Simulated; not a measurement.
Reactions of `[OH][GeH]([OH])[O][SiH3]`.

Gas-phase electronic energies from the program, PBE0-D4/def2-TZVP geometries. CBS: MP2 limit from def2 TZ/QZ plus the TZ coupled-cluster correction, frozen cores. This one scheme is used for every species. Double bonds are as drawn, so ΔE can hold a change between cis and trans. Functionals use def2-TZVPP. For Ge outer-core shells are correlated without core-valence functions, which leaves a few kJ/mol of doubt a bond. Scalar relativity is left out up to krypton. Each species was taken in one conformer, which may not be the lowest.

| reaction | CCSD(T)/CBS(def2) (kJ/mol) |
| --- | --- |
| `[OH][GeH]([OH])[O][SiH3]` + `[SiH3]SS` → `[SiH3]SS[SiH3]` + `[OH][GeH]([OH])[OH]` | 39 |
| `[OH][GeH]([OH])[O][SiH3]` + `OCF` → `FCO[SiH3]` + `[OH][GeH]([OH])[OH]` | 20 |
| `[OH][GeH]([OH])[O][SiH3]` → `[OH][Ge][O][SiH3]` + H₂O | ? |
| `[OH][GeH]([OH])[O][SiH3]` + `C/N=C\N` → `C/N=C/N[SiH3]` + `[OH][GeH]([OH])[OH]` | 38 |

(1) Fill in the missing values. (Best estimate.)

Largest T1 diagnostic: 0.015, for `[OH][Ge][O][SiH3]`.

## Answers

(1) The program gave: `[OH][GeH]([OH])[O][SiH3]` → `[OH][Ge][O][SiH3]` + H₂O: +78.6 kJ/mol.

Wall times of runs on species here (3 to 13 atoms): PBE0-D4/def2-TZVPP single point (10 runs), 0.2 to 6 s each; PBE0-D4/def2-TZVP vibrational analysis (7 runs), 0.8 s to 2 min each. They ran on 2 to 4 threads of various AMD EPYC, Arm Neoverse and Intel Xeon processors (where recorded). Some hosts were shared, and the program was a development build.
